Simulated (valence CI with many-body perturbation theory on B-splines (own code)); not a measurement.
# Es67+: key properties

Level of theory: valence CI with perturbative core correlation (CI+MBPT): four valence electrons over a frozen Dirac-Fock core [Ar] 3d10, radial functions for each j: 9 s, 9 p, 8 d, 6 f, 3 g, 1 h, with the one-electron correlation potential Σ1, the two-electron term Σ2, the three-electron term Σ3, Breit, model QED; selected CI, second order for the rest, scaled by the run's own slope (own B-spline code, finite nucleus).

No measured spectrum was set against this ion. As an estimate, large intervals hold to a few tenths of a per cent, small ones and those within an open d or f shell to about a per cent.

Levels are named by their leading jj configuration (3d3/2^4 stands for four electrons in 3d with j = 3/2), which in mixed levels can hold well under half, so a name can repeat and another be missing.

Rates and lifetimes use the calculated energies. Strong lines usually hold to 10 to 20 %, long lifetimes can be off by a factor of two.

What is the ground level?

(4s^2 4p1/2^2) J=0, composition 68 % 4s²4p² ³P + 32 % 4s²4p² ¹S.

How well does LS coupling describe the low levels?

Among the lowest 20 levels the leading LS term, summed over configurations, holds 59 % on average. For single configurations the figures are 58 % in LS and 98 % in jj coupling. Terms mix most in the J = 2 level at 991.9 eV, where the leading one holds 26 %.

What are the static dipole polarisabilities of the lowest levels?

(4s^2 4p1/2^2) J=0 0.00479 bohr³, of which the core gives 0.000488.

What is the ionisation energy?

5258.7 eV; NIST lists 5260 ± 40 eV (theoretical).

Where does the other parity begin?

At (4s 4p1/2^2 4p3/2) J=2, 630.1 eV.

The calculation behind this took 72 s of wall time on one thread of Arm Neoverse N1. The host was shared with other jobs, which can slow a run.
